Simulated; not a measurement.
Species: H$_{2}$Ge, SMILES `[GeH2]` (charge 0, multiplicity 3).

### Question
Give a relaxed geometry from the program with PBE0-D3(BJ)/def2-TZVP.

### Answer
The end point of this relaxation, for the triplet (an excited state; the ground state of GeH$_{2}$ is a singlet).
Z-matrix (Å, degrees):
```
Ge
H 1 1.5406
H 1 1.5406 2 120.02
```
